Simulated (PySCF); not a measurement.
`C[Te][Te]C`, C$_{2}$H$_{6}$Te$_{2}$: coupling constants with relativity

Geometry:
```tsv
atom	x (Å)	y (Å)	z (Å)
C1	2.210	0.104	0.070
Te2	0.984	-1.676	-0.033
Te3	-1.236	-0.684	1.141
C4	-2.169	0.165	-0.616
H5	3.189	-0.157	-0.358
H6	1.748	0.907	-0.517
H7	2.326	0.405	1.118
H8	-2.294	-0.617	-1.375
H9	-1.557	0.988	-1.002
H10	-3.152	0.544	-0.302
```

Method: indirect couplings at PBE0/pcJ-1 (dyall-v2z on Te), no solvent, finite nuclei, PBE0-D3(BJ)/def2-SVP geometry; PySCF integrals, density fitting.

Non-relativistic values:
| coupling | atoms | J (Hz) |
| --- | --- | --- |
| 1J(125Te,13C) | Te2 – C1 | 177.8 |
| 1J(125Te,125Te) | Te2 – Te3 | -566.8 |
| 2J(125Te,13C) | Te2 – C4 | -13.4 |
| 2J(125Te,1H) | Te2 – H5/H6/H7 | -29.8 |
| 3J(125Te,1H) | Te2 – H8/H9/H10 | -1.9 |

Q: What do two-component X2C with spin–orbit coupling give?

A: 
| coupling | atoms | with spin–orbit (Hz) |
| --- | --- | --- |
| 1J(125Te,13C) | Te2 – C1 | 246.1 |
| 1J(125Te,125Te) | Te2 – Te3 | 702.5 |
| 2J(125Te,13C) | Te2 – C4 | -9.7 |
| 2J(125Te,1H) | Te2 – H5/H6/H7 | -40.6 |
| 3J(125Te,1H) | Te2 – H8/H9/H10 | 2.7 |

The largest listed coupling, 1J(125Te,125Te), ends at -1.24 times its non-relativistic value. Equivalent partners are averaged, as under fast rotation. In the static structure 2J(125Te,1H) spreads over -103.0, -7.8, -11.1 Hz. In the static structure 3J(125Te,1H) spreads over 12.3, -14.8, 10.7 Hz.

Cost: of two timed runs behind this (inputs of 10 atoms), the shorter took 2.6 min of wall time and the longer 4.2 min, on one thread of Intel Xeon 6975P-C. The hosts were shared with other jobs, which can slow a run.
